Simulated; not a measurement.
## Energy profile

The step: CH₄BClFN ([CH3][NH][B]([F])[Cl]) → CH₃BClN ([CH3][N][B][Cl]) + HF; bonds formed: F2–H5; bonds broken: B1–F2, N3–H5 (atoms numbered as in the saddle structure below).

```
9
angstrom
B -0.9156 0.6599 -0.5503
F -0.4285 0.3423 -2.3406
N 0.0739 -0.0510 -0.1265
C 0.7103 -0.5224 1.0579
H 0.1799 -0.1015 -1.6415
Cl -2.3038 1.6476 -0.5343
H 1.7455 -0.1722 1.1015
H 0.2002 -0.1871 1.9653
H 0.7380 -1.6156 1.0683
```

Electronic energies by CCSD(T) at an estimated basis limit (MP2 extrapolated from triple and quadruple zeta, plus CCSD(T) − MP2 in triple zeta), on PBE0-D4/def2-TZVP structures; CH4BClFN, closed shell; no counterpoise correction. Computed with an electronic-structure code (basis: def2-TZVPP and def2-QZVPP); correlated methods freeze the cores. Extrapolation: Hartree–Fock as exp(−7.88 √X), correlation as X^−2.97.

Task: Give the profile in kcal/mol, counted from the start structure. (Judge from chemistry; the value comes from the calculation.)

Result: The calculation gives:
| point | kcal/mol |
| --- | --- |
| start structure | 0.00 |
| saddle | 80.07 |
| end structure | 63.36 |
| separated: CH3BClN (linked as [CH3][N][B][Cl]; B1, N3, C4, Cl6, H7, H8, H9; singlet) + HF (F2, H5; singlet) | 68.78 |

The T1 diagnostic stays at or below 0.014.

For scale, one of the runs: CCSD(T)/def2-TZVPP, 222 basis functions, launched by `dft run in.yaml --threads 4 --pin off --events-out ev --progress --plain --max-ram 9574MiB`. Hardware: 4 CPU threads of an Arm Neoverse V1, shared host. Wall time 110 s; peak host memory 3.6 GiB.
